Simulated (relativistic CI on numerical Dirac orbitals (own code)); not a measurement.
Radial Dirac CI calculation of Ta XXXVIII.

Command:

```sh
python run_levels.py task.json out
```

Input:

```
atom Ta  Z=73  charge=37  electrons=36
nucleus A=181  rms_radius_fm=5.8858
hamiltonian dirac-coulomb  breit=on  qed=on  c_scale=1
orbitals kli  potential=per-configuration
slater_scale 1
correlation none
mixing on
grid step=0.0125 r_max=3.9
scf mixing=0.4 start=green max_iterations=150 tolerance=2e-08 node_fill=0.05
configurations
  [Ar] 3d10 4s2 4p6
  [Ar] 3d10 4s2 4p5 4d
  [Ar] 3d10 4s2 4p4 4d2
  [Ar] 3d10 4s 4p6 4d
  [Ar] 3d10 4s2 4p5 4f
end
```

Output:

```
SCF 1: [Ar] 3d10 4s2 4p6
 iter      energy (Ha)   residual   last orbital (Ha)
    1    -14627.592757   6.90e+00    -96.34257
    2    -14755.695950   3.83e+00    -80.77974
    3    -14810.264393   2.07e-01    -64.59863
    4    -14810.436406   1.39e-01    -64.81184
    5    -14810.514380   1.80e-03    -64.26246
    6    -14810.514373   2.92e-04    -64.26960
    7    -14810.514351   2.15e-05    -64.26907
    8    -14810.514353   5.75e-07    -64.26900
    9    -14810.514353   4.13e-07    -64.26900
   10    -14810.514353   3.51e-09    -64.26900
SCF 2: [Ar] 3d10 4s2 4p5 4d
 iter      energy (Ha)   residual   last orbital (Ha)
    1    -14618.929134   6.91e+00    -91.67290
    2    -14748.205553   3.83e+00    -75.02812
    3    -14803.097866   2.11e-01    -58.21262
    4    -14803.281677   1.42e-01    -58.48271
    5    -14803.361676   1.91e-03    -57.91321
    6    -14803.361680   3.55e-04    -57.92076
    7    -14803.361660   2.14e-05    -57.92054
    8    -14803.361662   7.15e-07    -57.92047
    9    -14803.361662   4.58e-07    -57.92048
   10    -14803.361662   1.95e-09    -57.92048
SCF 3: [Ar] 3d10 4s2 4p4 4d2
 iter      energy (Ha)   residual   last orbital (Ha)
    1    -14610.124632   6.92e+00    -91.67290
    2    -14740.592411   3.83e+00    -74.97128
    3    -14795.828656   2.11e-01    -58.13495
    4    -14796.018248   1.40e-01    -58.41955
    5    -14796.095553   1.89e-03    -57.84459
    6    -14796.095561   3.91e-04    -57.85197
    7    -14796.095546   2.41e-05    -57.85197
    8    -14796.095548   9.43e-07    -57.85187
    9    -14796.095548   5.90e-07    -57.85188
   10    -14796.095548   3.29e-09    -57.85188
SCF 4: [Ar] 3d10 4s 4p6 4d
 iter      energy (Ha)   residual   last orbital (Ha)
    1    -14611.804384   6.91e+00    -91.67290
    2    -14741.831035   3.83e+00    -75.03940
    3    -14796.931098   2.11e-01    -58.26588
    4    -14797.118099   1.40e-01    -58.53212
    5    -14797.195440   2.39e-03    -57.95756
    6    -14797.195427   2.47e-04    -57.96795
    7    -14797.195419   2.41e-05    -57.96775
    8    -14797.195421   1.37e-07    -57.96767
    9    -14797.195421   5.81e-07    -57.96767
   10    -14797.195421   3.23e-09    -57.96767
SCF 5: [Ar] 3d10 4s2 4p5 4f
 iter      energy (Ha)   residual   last orbital (Ha)
    1    -14609.641102   6.91e+00    -86.54450
    2    -14740.551891   3.83e+00    -68.69468
    3    -14795.905221   2.17e-01    -51.44711
    4    -14796.115513   1.44e-01    -51.56723
    5    -14796.198365   3.92e-03    -50.96001
    6    -14796.198341   5.51e-04    -50.97802
    7    -14796.198326   3.57e-05    -50.97975
    8    -14796.198328   2.72e-06    -50.97958
    9    -14796.198328   1.13e-06    -50.97956
   10    -14796.198328   1.85e-09    -50.97957
orbital energies (Ha): 3s -155.4567  3p1/2 -147.2859  3p3/2 -136.9438  3d3/2 -123.4169  3d5/2 -121.1463  4s -70.9478  4p1/2 -67.4567  4p3/2 -64.2690
configuration averages (Ha): Dirac-Coulomb, Breit, QED
  4s2 4p6                     -14810.514353   16.124018   11.128395
  4s2 4p5 4d                  -14803.361662   16.084972   11.123071
  4s2 4p4 4d2                 -14796.095548   16.046305   11.117741
  4s 4p6 4d                   -14797.195421   16.095874   11.082335
  4s2 4p5 4f                  -14796.198328   16.061602   11.122992
levels: no., configuration, term, J, E (cm-1), weight
   1 4s2 4p6                1S   0                0.0  0.99
   2 4s2 4p5 4d             3P*  0          1217515.1  1.00
   3 4s2 4p5 4d             3P*  1          1253374.4  0.75
   4 4s2 4p5 4d             3F*  3          1279976.0  0.58
   5 4s2 4p5 4d             3D*  2          1289990.0  0.53
   6 4s2 4p5 4d             3F*  4          1395900.2  1.00
   7 4s2 4p5 4d             1D*  2          1413472.2  0.47
   8 4s2 4p5 4d             3D*  3          1457989.4  0.68
   9 4s2 4p5 4d             3D*  1          1582978.9  0.45
  10 4s2 4p5 4d             3F*  2          1952947.8  0.71
  11 4s2 4p5 4d             3P*  2          2101091.6  0.42
  12 4s2 4p5 4d             3F*  3          2122511.9  0.41
  13 4s2 4p5 4d             1P*  1          2135079.0  0.62
  14 4s2 4p4 4d2            5D   0          2420216.6  0.48
lowest total energy -14783.482185 Ha
end: converged
```

Against the reference input this run has: nuclear radius 5.8858 fm. The reference run ends at -14783.871517 Ha with Breit and QED terms. With a changed speed of light or nuclear radius the levels are not those of the real ion, and the QED model is not rescaled.
